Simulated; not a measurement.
A set of 12 reactions (redistribution), with CCSD(T)/CBS values in kJ/mol:

```csv
reaction,ΔE
`[SiH3][Zn][GaH2]` + `OBN[SiH2]O` → `O[SiH2][Zn][SiH3]` + `OB[NH][GaH2]`,53.1
`CSB[SiH2]O` + `[SiH3]S` → `BSC` + `O[SiH2][SiH2]S`,-10.6
`[OH][Ge]([F])([F])[Cl]` + `[CH3][Ta]([NH2])(=[O])[F]` → `[OH][Ge]([F])([F])[F]` + `[CH3][Ta]([NH2])(=[O])[Cl]`,13.4
`C[CH2][InH][SH]` + `[CH3][GeH]([NH2])[OH]` → `C[CH2][InH][OH]` + `[CH3][GeH]([NH2])[SH]`,53.7
`F[Si]1([SiH3])BO1` + `CCB(O)O` → `F[SiH]1BO1` + `CCB(O)O[SiH3]`,-85.5
`C[CH2][InH][SH]` + `[F][Cd][F]` → `[F][InH][SH]` + `C[CH2][Cd][F]`,-50.5
`C[CH2][InH][O][SiH3]` + `CO[SiH3]` → `C[CH2][InH2]` + `CO[SiH2]O[SiH3]`,-52.4
`CBB(N)Br` + `FCCO[SiH3]` → `CBCCF` + `NB(Br)O[SiH3]`,-227.9
`[OH][Ge]([F])([F])[Cl]` + `[NH2][Al]([F])[Br]` → `[NH2][Ge]([OH])([F])[Cl]` + `[F][Al]([F])[Br]`,-51.1
`C[CH2][InH][O][SiH3]` + `[OH][Ga]([OH])[F]` → `C[CH2][InH][OH]` + `[OH][Ga]([F])[O][SiH3]`,15.4
`[NH2][Sc]([Cl])[O][SiH3]` + `[CH3][Mg][N](C)C` → `[CH3][Sc]([Cl])[O][SiH3]` + `C[N](C)[Mg][NH2]`,57.7
`C[SiH2][AlH][S][AlH2]` + `FC([SiH3])S` → `C[SiH2]C(F)S` + `[AlH2][S][AlH][SiH3]`,-14.2
```

Isolated molecules relaxed with PBE0-D4/def2-TZVP; ΔE leaves out vibrations. CCSD(T)/CBS is the MP2 limit (def2-TZVPP, def2-QZVPP) plus CCSD(T) − MP2 in def2-TZVPP, frozen cores. Functionals use def2-TZVPP. B3LYP here is the variant with VWN-RPA as its local correlation; programs differ in this. def2 core potentials past Kr. For Br, Cd, Ga, Ge, In, Mg, Sc, Ta outer-core shells are correlated without core-valence functions, which leaves a few kJ/mol of doubt a bond. Scalar relativity is left out up to krypton. One conformer a species, not always the lowest. Close contacts that the SMILES don't draw, and that count in the energies: Ga···O 2.21 Å in `OB[NH][GaH2]`; H···Al 2.01 Å in `[AlH2][S][AlH][SiH3]`.

(1) Give the mean, mean absolute and largest difference (level minus CCSD(T)/CBS, kJ/mol) for: PBE-D4, B3LYP-D4, ωB97X-V, ωB97M-V, r2SCAN, PBE0, B3LYP, MP2/def2-TZVPP, CCSD/def2-TZVPP, MP2/def2-QZVPP, SCS-MP2/def2-QZVPP, HF/CBS(def2), MP2/CBS(def2), CCSD/CBS(def2). (An estimate is asked.)

The largest T1 diagnostic in the set is 0.020, for `[CH3][Ta]([NH2])(=[O])[F]` (customary mark 0.02).

CCSD(T)/CBS is a level of theory with its own doubt, and the functionals carry their triple-zeta basis error, so these figures describe this set and don't rank the functionals.

Answers

(1) The program gave:
| level | mean | mean absolute | largest |
| --- | --- | --- | --- |
| PBE-D4 | 3.4 | 8.6 | 29.3 |
| B3LYP-D4 | 1.7 | 4.8 | 8.9 |
| ωB97X-V | 1.3 | 3.4 | 9.2 |
| ωB97M-V | 0.1 | 3.7 | -11.4 |
| r2SCAN | 0.0 | 4.8 | 10.1 |
| PBE0 | 1.9 | 6.2 | 20.7 |
| B3LYP | 2.0 | 6.5 | -12.1 |
| MP2/def2-TZVPP | -3.0 | 4.8 | -13.8 |
| CCSD/def2-TZVPP | 0.0 | 2.9 | -9.0 |
| MP2/def2-QZVPP | -3.0 | 3.5 | -10.0 |
| SCS-MP2/def2-QZVPP | -1.8 | 3.5 | -12.3 |
| HF/CBS(def2) | 0.8 | 12.2 | -27.2 |
| MP2/CBS(def2) | -2.9 | 3.5 | -9.6 |
| CCSD/CBS(def2) | 0.0 | 2.1 | -3.9 |

Wall times of runs on species here (3 to 15 atoms): PBE-D4/def2-TZVPP single point (44 runs), 1.1 to 23 s each on 2 to 4 threads, plus one NVIDIA H100 GPU for 3 of the runs; B3LYP-D4/def2-TZVPP single point (44 runs), 1.7 to 37 s each on 2 to 4 threads, plus one NVIDIA H100 GPU for 3 of the runs; B97M-V/def2-TZVPP single point (40 runs), 2.8 to 28 s each on 2 to 4 threads, plus one NVIDIA H100 GPU for 2 of the runs; CCSD(T)/def2-QZVPP single point, 14 s on one NVIDIA H100 GPU, with 2 threads; PBE0-D4/def2-TZVP relaxation (44 runs), 5.5 s to 2.6 min each on 2 to 4 threads, plus one NVIDIA H100 GPU for 3 of the runs; PBE0-D4/def2-TZVP vibrational analysis (40 runs), 26 s to 4.6 min each on 2 to 4 threads, plus one NVIDIA H100 GPU for 2 of the runs. They ran on various AMD EPYC, Arm Neoverse and Intel Xeon processors (where recorded). Some hosts and some GPUs were shared with other jobs. The program was a development build.
